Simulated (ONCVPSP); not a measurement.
## Logarithmic derivatives: Am, ONCV

ONCVPSP 4.0.1 input, shortened (lines: element, Z, core and valence counts, functional; n l f; lmax; l rc ep ncon nbas qcut; lloc lpopt rc5 dvloc0; l nproj debl; icmod fcfact rcfact), PBE, scalar-relativistic:

```
  Am 95.00   14    4        4      upf
    1    0    2.00
    2    0    2.00
    2    1    6.00
    3    0    2.00
    3    1    6.00
    3    2   10.00
    4    0    2.00
    4    1    6.00
    4    2   10.00
    4    3   14.00
    5    0    2.00
    5    1    6.00
    5    2   10.00
    5    3    6.00
    6    0    2.00
    6    1    6.00
    6    2    1.00
    7    0    1.50
    2
    0    2.10    0.00    5    8    5.10
    1    2.90    0.00    4    9    5.80
    2    3.90    0.00    3    7    3.70
    4    2    1.35    2.00
    0    2    0.50
    1    2    3.60
    2    2    3.30
    3    5.25    1.35
```

The phase is arctan(r·R′/R) of the radial function R(r), unwrapped; energies in Ha, scanned from -4 to 5 Ha. A pole is an energy at which the radial function vanishes at the test radius. The pseudo phase is shifted by a multiple of π to meet the all-electron one at the reference energy, and phase errors are pseudo minus all-electron; the curves can meet again beyond the range given. Levels narrower than the energy grid can be missing from the lists of poles.

Q: For each channel, where are the poles, and over which energies does the pseudopotential scatter like the atom?

A:

```json
{"channel": "s", "radius (bohr)": "2.13", "reference energy (Ha)": "-0.26", "poles, all-electron": "-1.75, 4.57", "poles, pseudo": "-1.75, 4.30", "unbroken range about the reference energy with phases within 0.05 rad": "below 4.9", "phase error 1 Ha above the reference energy (rad)": "-0.002"}
{"channel": "p", "radius (bohr)": "2.94", "reference energy (Ha)": "-1.04", "poles, all-electron": "-0.94, 2.05", "poles, pseudo": "-0.94, 2.05", "unbroken range about the reference energy with phases within 0.05 rad": "below 3.6", "phase error 1 Ha above the reference energy (rad)": "-0.010"}
{"channel": "d", "radius (bohr)": "3.96", "reference energy (Ha)": "-0.18", "poles, all-electron": "-0.04, 1.41, 3.77", "poles, pseudo": "-0.87, 0.11, 1.59, 3.91", "unbroken range about the reference energy with phases within 0.05 rad": "-0.2 to -0.1", "phase error 1 Ha above the reference energy (rad)": "+2.577"}
```

Note: ghosts flagged at negative energy: d at -29.3 eV; GHOST(+) flagged for s at 145.5 eV. A true bound ghost makes a file unfit for plane-wave use.

Phases in the s channel:

```json
{"E (Ha)": "-3.98", "all-electron": "1.285", "pseudo": "1.285"}
{"E (Ha)": "-3.74", "all-electron": "1.258", "pseudo": "1.257"}
{"E (Ha)": "-3.50", "all-electron": "1.219", "pseudo": "1.219"}
{"E (Ha)": "-3.26", "all-electron": "1.162", "pseudo": "1.162"}
{"E (Ha)": "-3.02", "all-electron": "1.063", "pseudo": "1.063"}
{"E (Ha)": "-2.78", "all-electron": "0.850", "pseudo": "0.850"}
{"E (Ha)": "-2.54", "all-electron": "0.193", "pseudo": "0.193"}
{"E (Ha)": "-2.30", "all-electron": "-0.949", "pseudo": "-0.949"}
{"E (Ha)": "-2.06", "all-electron": "-1.378", "pseudo": "-1.378"}
{"E (Ha)": "-1.82", "all-electron": "-1.541", "pseudo": "-1.541"}
{"E (Ha)": "-1.58", "all-electron": "-1.630", "pseudo": "-1.630"}
{"E (Ha)": "-1.34", "all-electron": "-1.693", "pseudo": "-1.693"}
{"E (Ha)": "-1.10", "all-electron": "-1.746", "pseudo": "-1.746"}
{"E (Ha)": "-0.86", "all-electron": "-1.797", "pseudo": "-1.797"}
{"E (Ha)": "-0.62", "all-electron": "-1.852", "pseudo": "-1.852"}
{"E (Ha)": "-0.38", "all-electron": "-1.918", "pseudo": "-1.918"}
{"E (Ha)": "-0.14", "all-electron": "-2.004", "pseudo": "-2.004"}
{"E (Ha)": "0.10", "all-electron": "-2.128", "pseudo": "-2.128"}
{"E (Ha)": "0.34", "all-electron": "-2.323", "pseudo": "-2.323"}
{"E (Ha)": "0.58", "all-electron": "-2.651", "pseudo": "-2.652"}
{"E (Ha)": "0.82", "all-electron": "-3.155", "pseudo": "-3.157"}
{"E (Ha)": "1.06", "all-electron": "-3.672", "pseudo": "-3.675"}
{"E (Ha)": "1.30", "all-electron": "-4.017", "pseudo": "-4.020"}
{"E (Ha)": "1.54", "all-electron": "-4.220", "pseudo": "-4.222"}
{"E (Ha)": "1.78", "all-electron": "-4.345", "pseudo": "-4.347"}
{"E (Ha)": "2.02", "all-electron": "-4.428", "pseudo": "-4.431"}
{"E (Ha)": "2.26", "all-electron": "-4.488", "pseudo": "-4.490"}
{"E (Ha)": "2.50", "all-electron": "-4.532", "pseudo": "-4.535"}
{"E (Ha)": "2.74", "all-electron": "-4.567", "pseudo": "-4.571"}
{"E (Ha)": "2.98", "all-electron": "-4.596", "pseudo": "-4.600"}
{"E (Ha)": "3.22", "all-electron": "-4.620", "pseudo": "-4.625"}
{"E (Ha)": "3.46", "all-electron": "-4.640", "pseudo": "-4.646"}
{"E (Ha)": "3.70", "all-electron": "-4.658", "pseudo": "-4.666"}
{"E (Ha)": "3.94", "all-electron": "-4.675", "pseudo": "-4.684"}
{"E (Ha)": "4.18", "all-electron": "-4.690", "pseudo": "-4.703"}
{"E (Ha)": "4.42", "all-electron": "-4.704", "pseudo": "-4.722"}
{"E (Ha)": "4.66", "all-electron": "-4.717", "pseudo": "-4.746"}
{"E (Ha)": "4.90", "all-electron": "-4.730", "pseudo": "-4.783"}
```

The phases are scanned on a grid, which can step over a narrow ghost, so a range of agreement may be shorter than given.

Run time: the ONCVPSP run behind this took 7.2 s of wall time on one thread (processor not recorded).
